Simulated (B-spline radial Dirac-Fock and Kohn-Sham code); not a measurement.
**X-ray form factors of actinium in several charge states**

Method: relativistic Hartree-Fock (Dirac-Fock) wave functions, averaged over the configuration. Computed with a B-spline atomic structure program.

Configurations: Ac⁵⁷⁺ [Ar] 3d10 4s2 4p2; Ac⁵⁹⁺ [Ar] 3d10 4s2; Ac⁶⁰⁺ [Ar] 3d10 4s1; Ac⁶²⁺ [Ar] 3d9. The first column is f₀ of Ac⁵⁷⁺, the others are differences from it.

```tsv
s (Å⁻¹)	Ac⁵⁷⁺	Δ Ac⁵⁹⁺	Δ Ac⁶⁰⁺	Δ Ac⁶²⁺
0	32.000	-2.000	-3.000	-5.000
0.05	31.983	-1.996	-2.994	-4.992
0.1	31.933	-1.983	-2.976	-4.966
0.15	31.851	-1.963	-2.946	-4.924
0.2	31.735	-1.934	-2.904	-4.866
0.25	31.589	-1.898	-2.851	-4.793
0.3	31.411	-1.854	-2.788	-4.704
0.35	31.203	-1.804	-2.714	-4.601
0.4	30.967	-1.747	-2.631	-4.485
0.45	30.703	-1.685	-2.540	-4.357
0.5	30.414	-1.617	-2.440	-4.218
0.6	29.763	-1.469	-2.223	-3.911
0.7	29.030	-1.308	-1.986	-3.575
0.8	28.227	-1.140	-1.738	-3.221
0.9	27.370	-0.970	-1.487	-2.860
1	26.473	-0.804	-1.240	-2.501
1.1	25.551	-0.647	-1.005	-2.154
1.2	24.615	-0.501	-0.786	-1.826
1.4	22.746	-0.257	-0.414	-1.252
1.6	20.938	-0.084	-0.145	-0.810
```
